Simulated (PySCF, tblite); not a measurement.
Isomers of [C5H11NP]+ (charge +1). Level: GFN2-xTB in tblite, geometry and Hessian alike; calculated harmonic values, unscaled, isolated species. This tight-binding method is rough: wavenumbers can miss measured ones by several per cent, in bad cases by 10 to 20. Modes of hydrogen on phosphorus can be 10 to 20 % off. One conformer each.

Electronic energies: PBE0/pcSseg-1 single points on the GFN2-xTB geometries (PySCF, gas phase).

```
           SMILES  electronic energy, lowest = 0 (kcal/mol)
  CC(C)[PH2+]CC#N                                      20.5
   C[PH+](C)CCC#N                                       0.0
    CCC[PH2+]CC#N                                      22.7
CN(C)[P+]1(C)C=C1                                      38.8
```

Q: How do GFN2-xTB zero-point energies change the relative energies?

A: 
```tsv
SMILES	ZPE (kcal/mol)	of it from modes above 1550 cm⁻¹	electronic (kcal/mol)	with ZPE, lowest = 0 (kcal/mol)	lowest mode (cm⁻¹)	rings
C[PH+](C)CCC#N	91.5	49.5	0.0	0.0	58	0
CC(C)[PH2+]CC#N	91.4	48.9	20.5	20.5	33	0
CCC[PH2+]CC#N	91.8	48.7	22.7	23.0	49	0
CN(C)[P+]1(C)C=C1	92.4	49.8	38.8	39.7	54	1
```

The zero-point energies span 1.0 kcal/mol, from `CC(C)[PH2+]CC#N` to `CN(C)[P+]1(C)C=C1`. The order is unchanged.

Q: And how do the electronic energies of GFN2-xTB itself compare?

A: `C[PH+](C)CCC#N` 0.0; `CC(C)[PH2+]CC#N` 13.1; `CCC[PH2+]CC#N` 13.3; `CN(C)[P+]1(C)C=C1` 33.1 kcal/mol, lowest = 0. Against the energies above, taken from the same isomer `C[PH+](C)CCC#N`, the largest difference is 9.4 kcal/mol.

Q: What do entropy and thermal enthalpy add at 298.15 K and 1 bar (rigid rotor, harmonic oscillator, one conformer each)?

A: 
| SMILES | point group | symmetry number | S (cal/(mol K)) | H − H(0) (kcal/mol) | ZPE + H − H(0) − TS (kcal/mol) |
| --- | --- | --- | --- | --- | --- |
| C[PH+](C)CCC#N | C1 | 1 | 96.2 | 6.80 | 69.6 |
| CC(C)[PH2+]CC#N | C1 | 1 | 97.2 | 6.75 | 69.2 |
| CCC[PH2+]CC#N | C1 | 1 | 95.7 | 6.53 | 69.7 |
| CN(C)[P+]1(C)C=C1 | C1 | 1 | 96.2 | 6.90 | 70.6 |

Wall times with 18 atoms in the input, where recorded: PBE0/pcSseg-1 NMR shielding in PySCF (4 runs), 29 to 79 s each. They ran on one thread of Intel Xeon Platinum 8259CL (where recorded). The times give a sense of scale. Some hosts were shared with other jobs, which can slow a run.
